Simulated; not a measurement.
Consider the ligand exchange at the Si–I bond: `O[SiH](S)I` + CH₃OH → `CO[SiH](O)S` + HI.

Computed with an electronic-structure code on PBE0-D4/def2-TZVP structures; ΔE is electronic, products minus reactants. CCSD(T)/CBS is the MP2 limit (def2-TZVPP, def2-QZVPP) plus CCSD(T) − MP2 in def2-TZVPP, frozen cores. This one scheme is used for every species. DFT in def2-TZVPP. B3LYP here is the variant with VWN-RPA as its local correlation; programs differ in this. Elements past krypton have def2 core potentials. For I outer-core shells are correlated without core-valence functions, which leaves a few kJ/mol of doubt a bond. One conformer a species, not always the lowest.

```tsv
level	ΔE (kcal/mol)	difference from CCSD(T)/CBS
r2SCAN-D4	-5.3	-0.4
PBE0-D4	-3.2	1.7
B3LYP-D4	-6.1	-1.2
ωB97M-V	-6.2	-1.3
B2PLYP	-6.5	-1.6
PBE	-2.6	2.3
r2SCAN	-5.2	-0.3
B3LYP	-6.5	-1.6
HF/def2-TZVPP	-8.7	-3.8
MP2/def2-TZVPP	-5.2	-0.3
CCSD(T)/def2-TZVPP	-7.3	-2.4
HF/def2-QZVPP	-8.9	-4.0
SCS-MP2/def2-QZVPP	-5.3	-0.4
HF/CBS(def2)	-8.9	-4.0
MP2/CBS(def2)	-2.7	2.2
CCSD/CBS(def2)	-5.4	-0.5
CCSD(T)/CBS	-4.9	0
```

Largest T1 diagnostic among the species: 0.011.

In def2-TZVPP, CCSD(T) changes the Hartree–Fock value by +1.4 kcal/mol (the triples alone add +0.5 kcal/mol) and MP2 changes it by +3.6 kcal/mol.

CCSD(T)/CBS has its own doubt, a few kJ/mol and more with outer-core shells, so smaller differences from it don't rank the levels.

Wall times of runs on species here (2 to 11 atoms): PBE0-D4/def2-TZVPP single point (4 runs), 0.35 to 3.6 s each on 2 to 4 threads; CCSD(T)/def2-QZVPP single point (2 runs), 2.6 to 87 s each on 2 threads. They ran on Arm Neoverse V1 or Intel Xeon Platinum 8488C (where recorded). Some hosts were shared, so the times are rough. The program was a development build.
